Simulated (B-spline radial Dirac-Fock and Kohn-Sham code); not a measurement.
**How the binding energies of Hs⁵⁺ add up**

System: hassium as Hs⁵⁺, 1s2 2s2 2p6 3s2 3p6 3d10 4s2 4p6 4d10 4f14 5s2 5p6 5d10 5f14 6s2 6p6 6d3 (predicted ground configuration); nuclear rms radius 5.9666 fm (A = 269).

Input file task.json (cfg lists n, l and occupation; rrms is the nuclear radius in fm):

```json
{"items": [{
  "Z": 108,
  "q": 5,
  "cfg": [[1, 0, 2], [2, 0, 2], [2, 1, 6], [3, 0, 2], [3, 1, 6], [3, 2, 10], [4, 0, 2], [4, 1, 6], [4, 2, 10], [4, 3, 14], [5, 0, 2], [5, 1, 6], [5, 2, 10], [5, 3, 14], [6, 0, 2], [6, 1, 6], [6, 2, 3]],
  "A": 269,
  "rrms": 5.9666,
  "do": ["binding"]
}]}
```

Run with: `python xray_run.py task.json out`

Model: ΔSCF Dirac-Fock with Breit, self-energy and vacuum polarisation, finite nucleus, configuration average. Program: a radial B-spline solver. Correlation energy is missing from these numbers. Energies are counted from the vacuum level.

All terms are in eV, carry their sign (relaxation lowers the binding energy) and add up to the binding energy; ⟨r⟩ is the mean radius of the orbital in the initial state.

```csv
subshell,−ε (Koopmans),relaxation,Breit,self-energy,vacuum polarisation,binding energy,⟨r⟩ (bohr)
K (1s),174540.0,-123.57,-857.79,-684.15,223.42,173097.9,0.011
L1 (2s),35107.8,-73.20,-117.24,-127.00,41.47,34831.9,0.043
L2 (2p1/2),34065.6,-80.73,-195.46,-24.21,8.99,33774.2,0.034
L3 (2p3/2),25227.2,-70.04,-87.88,-11.54,-1.10,25056.7,0.047
M1 (3s),9449.7,-42.43,-24.99,-29.56,9.98,9362.7,0.114
M2 (3p1/2),8961.6,-44.63,-41.64,-6.47,2.42,8871.3,0.106
M3 (3p3/2),6826.7,-38.77,-17.54,-3.35,-0.35,6766.7,0.128
M4 (3d3/2),6079.8,-43.23,-17.01,1.52,-0.40,6020.7,0.110
M5 (3d5/2),5700.6,-41.51,-11.34,0.64,-0.36,5648.1,0.116
N1 (4s),2732.6,-21.20,-6.37,-8.34,2.84,2699.5,0.245
N2 (4p1/2),2498.5,-21.63,-10.71,-1.69,0.68,2465.1,0.241
N3 (4p3/2),1893.5,-18.53,-3.80,-0.85,-0.12,1870.2,0.281
N4 (4d3/2),1530.2,-19.19,-3.27,0.47,-0.13,1508.1,0.273
N5 (4d5/2),1428.3,-18.38,-1.81,0.24,-0.12,1408.2,0.285
N6 (4f5/2),951.2,-19.92,-0.55,0.48,-0.10,931.1,0.265
N7 (4f7/2),922.0,-19.48,0.12,0.37,-0.09,903.0,0.270
O1 (5s),741.3,-9.08,-1.63,-2.35,0.81,729.0,0.491
O2 (5p1/2),637.8,-8.83,-2.70,-0.43,0.18,626.0,0.502
O3 (5p3/2),471.9,-6.99,-0.77,-0.19,-0.04,463.9,0.583
O4 (5d3/2),319.4,-6.33,-0.53,0.14,-0.04,312.6,0.625
O5 (5d5/2),294.8,-5.86,-0.18,0.09,-0.03,288.8,0.651
O6 (5f5/2),115.4,-4.37,0.11,0.10,-0.02,111.2,0.784
O7 (5f7/2),110.7,-4.15,0.22,0.08,-0.02,106.8,0.804
P1 (6s),177.6,-2.01,-0.34,-0.56,0.19,174.9,1.033
P2 (6p1/2),139.9,-1.78,-0.53,-0.09,0.04,137.6,1.106
P3 (6p3/2),105.6,-1.06,-0.11,-0.02,-0.01,104.4,1.320
"P4,5 (6d)",62.18,-0.47,-0.02,0.02,-0.01,61.71,1.731
```

For the deepest level, K (1s), the Breit terms make up -0.496 % of the binding energy, QED -0.266 % and orbital relaxation -0.071 %.

Going to the tabulated ground configuration of the next ion removes an electron from P4,5 (6d), computed at 61.71 eV. NIST lists 64 ± 0.5 eV as the ionisation energy of this species (semi-empirical), +2.29 eV from the computed value. Where a p, d or f shell is open in either ion the computed value averages over both j values and all terms, while the table refers to the lowest levels; that difference holds spin-orbit splitting (largest in heavy or highly charged ions), term energies where several electrons share open shells, and correlation, and it can reach 10 % or more.
